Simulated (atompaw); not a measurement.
## Scattering properties, PAW (atompaw) potential for Ar

```
Element                 : argon
Generator               : atompaw 4.2.0.5
Type                    : PAW
Functional              : PBE
Relativity              : scalar-relativistic
Frozen core             : [Ne]
Valence charge          : 8
Reference configuration : 3s2 3p6
Partial waves           : 3s (bound): rc 1.10 bohr; 3s channel at 2.4 Ry: rc 1.10 bohr; 3p (bound): rc 1.20 bohr; 3p channel at 1.85 Ry: rc 1.20 bohr; 3d channel at 0.25 Ry: rc 0.95 bohr; 3d channel at 1.25 Ry: rc 0.95 bohr
Local potential         : troulliermartins scheme with l = 3 at -0.5 Ry, radius 1.20 bohr
Core correction         : smooth core density matched at 0.68 bohr
Augmentation charge     : besselshape compensation charge, radius 1.05 bohr; PAW radius 1.20 bohr; waves and projectors: custom rrkj gramschmidtortho
```

The phase is arctan(r·u′/u) with u = r·R(r), unwrapped; energies in Ry, scanned from -4 to 5 Ry. A pole is an energy at which the radial function vanishes at the test radius. The pseudo phase is shifted by a multiple of π to meet the all-electron one at the reference energy, and phase errors are pseudo minus all-electron; the curves can meet again beyond the range given. Levels narrower than the energy grid can be missing from the lists of poles.

```tsv
channel	radius (bohr)	reference energy (Ry)	poles, all-electron	poles, pseudo	unbroken range about the reference energy with phases within 0.05 rad	phase error 1 Ry above the reference energy (rad)
s	1.21	-1.79	none	none	the whole range	-0.000
p	1.21	-0.75	none	none	the whole range	-0.000
d	1.21	0.25	none	none	the whole range	+0.000
```

Phases in the p channel:

```json
{"E (Ry)": "-4.00", "all-electron": "1.005", "pseudo": "1.004"}
{"E (Ry)": "-3.76", "all-electron": "0.980", "pseudo": "0.979"}
{"E (Ry)": "-3.52", "all-electron": "0.952", "pseudo": "0.951"}
{"E (Ry)": "-3.28", "all-electron": "0.921", "pseudo": "0.920"}
{"E (Ry)": "-3.04", "all-electron": "0.886", "pseudo": "0.886"}
{"E (Ry)": "-2.80", "all-electron": "0.847", "pseudo": "0.847"}
{"E (Ry)": "-2.56", "all-electron": "0.803", "pseudo": "0.802"}
{"E (Ry)": "-2.32", "all-electron": "0.753", "pseudo": "0.753"}
{"E (Ry)": "-2.08", "all-electron": "0.696", "pseudo": "0.696"}
{"E (Ry)": "-1.84", "all-electron": "0.631", "pseudo": "0.631"}
{"E (Ry)": "-1.60", "all-electron": "0.557", "pseudo": "0.557"}
{"E (Ry)": "-1.36", "all-electron": "0.473", "pseudo": "0.473"}
{"E (Ry)": "-1.12", "all-electron": "0.377", "pseudo": "0.377"}
{"E (Ry)": "-0.88", "all-electron": "0.270", "pseudo": "0.270"}
{"E (Ry)": "-0.64", "all-electron": "0.152", "pseudo": "0.152"}
{"E (Ry)": "-0.40", "all-electron": "0.025", "pseudo": "0.025"}
{"E (Ry)": "-0.16", "all-electron": "-0.107", "pseudo": "-0.107"}
{"E (Ry)": "0.08", "all-electron": "-0.241", "pseudo": "-0.242"}
{"E (Ry)": "0.32", "all-electron": "-0.372", "pseudo": "-0.373"}
{"E (Ry)": "0.56", "all-electron": "-0.496", "pseudo": "-0.496"}
{"E (Ry)": "0.80", "all-electron": "-0.610", "pseudo": "-0.610"}
{"E (Ry)": "1.04", "all-electron": "-0.713", "pseudo": "-0.713"}
{"E (Ry)": "1.28", "all-electron": "-0.804", "pseudo": "-0.804"}
{"E (Ry)": "1.52", "all-electron": "-0.884", "pseudo": "-0.884"}
{"E (Ry)": "1.76", "all-electron": "-0.955", "pseudo": "-0.955"}
{"E (Ry)": "2.00", "all-electron": "-1.017", "pseudo": "-1.017"}
{"E (Ry)": "2.24", "all-electron": "-1.071", "pseudo": "-1.071"}
{"E (Ry)": "2.48", "all-electron": "-1.119", "pseudo": "-1.119"}
{"E (Ry)": "2.72", "all-electron": "-1.161", "pseudo": "-1.161"}
{"E (Ry)": "2.96", "all-electron": "-1.199", "pseudo": "-1.199"}
{"E (Ry)": "3.20", "all-electron": "-1.232", "pseudo": "-1.233"}
{"E (Ry)": "3.44", "all-electron": "-1.263", "pseudo": "-1.263"}
{"E (Ry)": "3.68", "all-electron": "-1.290", "pseudo": "-1.290"}
{"E (Ry)": "3.92", "all-electron": "-1.315", "pseudo": "-1.315"}
{"E (Ry)": "4.16", "all-electron": "-1.337", "pseudo": "-1.337"}
{"E (Ry)": "4.40", "all-electron": "-1.358", "pseudo": "-1.358"}
{"E (Ry)": "4.64", "all-electron": "-1.377", "pseudo": "-1.377"}
{"E (Ry)": "4.88", "all-electron": "-1.394", "pseudo": "-1.395"}
```

The atompaw run behind this needed 1.9 s on one thread (processor not recorded). Command: `atompaw < Ar.input > Ar.log`.
